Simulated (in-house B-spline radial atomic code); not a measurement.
Ionisation energies along the 30-electron series, configuration [Ar] 3d10 4s2, as differences of self-consistent energies. NIST's values go from ground level to ground level; the uncertainty of those that are theory runs from under 0.1 % in few-electron ions to several per cent in heavy many-electron ones. Computed with a radial B-spline atomic code at the basis-set limit: non-relativistic Hartree-Fock, average of the configuration, point nuclei.

For ions that NIST doesn't list, the configuration is carried over from the isoelectronic series.

This level leaves out relativity, spin-orbit splitting included, which matters for heavy ions.

```tsv
ion	configuration after	ionisation energy (eV)	IE/(q+1)² (eV)	-ε less Coulomb ΔSCF (eV)	tabulated value (eV)	tabulated kind	computed minus tabulated (eV)
Db75+	[Ar] 3d10 4s1	5760.1	0.99725	0.22266	6650	tabulated theory	-890
Sg76+	[Ar] 3d10 4s1	5901.8	0.99541	0.22285	6840	tabulated theory	-938
Bh77+	[Ar] 3d10 4s1	6045.2	0.99362	0.22303	7040	tabulated theory	-995
Hs78+	[Ar] 3d10 4s1	6190.3	0.99188	0.22322	7230	tabulated theory	-1040
Mt79+	[Ar] 3d10 4s1	6337.1	0.99017	0.2234	7430	tabulated theory	-1093
Ds80+	[Ar] 3d10 4s1	6485.6	0.98851	0.22357	7640	tabulated theory	-1154
Rg81+	[Ar] 3d10 4s1	6635.8	0.98688	0.22375	-	-	-
Cn82+	[Ar] 3d10 4s1	6787.7	0.9853	0.22392	-	-	-
Fl84+	[Ar] 3d10 4s1	7096.6	0.98223	0.22425	-	-	-
Mc85+	[Ar] 3d10 4s1	7253.6	0.98075	0.22442	-	-	-
Lv86+	[Ar] 3d10 4s1	7412.3	0.9793	0.22458	-	-	-
Ts87+	[Ar] 3d10 4s1	7572.7	0.97789	0.22473	-	-	-
Og88+	[Ar] 3d10 4s1	7734.9	0.9765	0.22489	-	-	-
```

Run times: 26 timed runs behind this needed 0.03 to 0.11 s of wall time each (median 0.05 s), on one thread (processor not recorded).
